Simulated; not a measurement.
All-electron atom: the dubnium ion Db3+ in [Rn] 5f14 6d2 (the NIST ground configuration).

Calculated with a radial shooting solver on a logarithmic mesh with Libxc functionals: Dirac Kohn-Sham, PBE, spin-unpolarised, spherical densities, finite nucleus; open shells fill j = l - 1/2 first; Fermi nuclear charge, rms radius 5.96 fm (estimated from 0.836 A^(1/3) + 0.57 fm).

Energy parts (eV):
total: -1080768.01
kinetic: 1445477.93
electron-nucleus: -2900676.58
Hartree: 391205.29
exchange-correlation: -16774.65

Orbitals (lengths in bohr, moments of r in powers of bohr; <r^-3> diverges for s and p1/2; r(max) is where P^2 peaks; r(90%) holds 90 % of the orbital's charge):
\begin{tabular}{lrrrrrr}
orbital & occ. & eigenvalue (eV) & r(max) & <r^4> & r(90%) & <r^-3> \\ \hline
1s1/2 & 2 & -161101.8 & 0.006218 & 9.346e-08 & 0.0208 & - \\
2s1/2 & 2 & -31762.22 & 0.03911 & 0.00001173 & 0.0729 & - \\
2p1/2 & 2 & -30841.73 & 0.02654 & 6.344e-06 & 0.0621 & - \\
2p3/2 & 4 & -23270.25 & 0.03734 & 0.00001576 & 0.0784 & 57770 \\
3s1/2 & 2 & -8363.959 & 0.1116 & 0.0004183 & 0.177 & - \\
3p1/2 & 2 & -7925.407 & 0.1021 & 0.0003433 & 0.169 & - \\
3p3/2 & 4 & -6122.045 & 0.1232 & 0.0006625 & 0.199 & 15220 \\
3d3/2 & 4 & -5434.464 & 0.09369 & 0.0004048 & 0.177 & 2743 \\
3d5/2 & 6 & -5102.548 & 0.09903 & 0.0004822 & 0.185 & 1929 \\
4s1/2 & 2 & -2311.815 & 0.2470 & 0.007998 & 0.368 & - \\
4p1/2 & 2 & -2102.814 & 0.2417 & 0.007837 & 0.367 & - \\
4p3/2 & 4 & -1602.699 & 0.2809 & 0.01391 & 0.423 & 4316 \\
4d3/2 & 4 & -1275.068 & 0.2671 & 0.01356 & 0.423 & 751.3 \\
4d5/2 & 6 & -1189.161 & 0.2777 & 0.01568 & 0.438 & 511.0 \\
4f5/2 & 6 & -757.6894 & 0.2295 & 0.01373 & 0.425 & 135.6 \\
4f7/2 & 8 & -733.1574 & 0.2340 & 0.01470 & 0.433 & 124.3 \\
5s1/2 & 2 & -573.6669 & 0.4977 & 0.1240 & 0.727 & - \\
5p1/2 & 2 & -484.2263 & 0.5051 & 0.1396 & 0.750 & - \\
5p3/2 & 4 & -349.1053 & 0.5815 & 0.2508 & 0.868 & 1157 \\
5d3/2 & 4 & -218.5371 & 0.6089 & 0.3636 & 0.955 & 176.4 \\
5d5/2 & 6 & -198.8473 & 0.6319 & 0.4288 & 0.995 & 117.3 \\
6s1/2 & 2 & -109.6921 & 1.025 & 2.726 & 1.58 & - \\
6p1/2 & 2 & -81.2213 & 1.096 & 4.049 & 1.74 & - \\
6p3/2 & 4 & -58.3106 & 1.307 & 8.690 & 2.11 & 181.7 \\
5f5/2 & 6 & -51.5004 & 0.7157 & 1.643 & 1.38 & 19.34 \\
5f7/2 & 8 & -48.1588 & 0.7308 & 1.873 & 1.42 & 17.23 \\
6d3/2 & 2 & -27.9943 & 1.678 & 34.64 & 3.01 & 15.10 \\
6d5/2 & 0 & -26.3621 & 1.770 & 42.39 & 3.17 & 9.586 \\
\end{tabular}

The highest occupied level is 6d3/2 at -27.994 eV. The electron density at the nucleus is 1.878e+07 e/bohr^3. Summed over all electrons, <r^2> = 49.98 bohr^2, which gives a Langevin (diamagnetic) susceptibility term of -39.6 x 10^-6 cm^3/mol.

Run time: the calculation behind this took 0.21 s on one thread (processor not recorded).
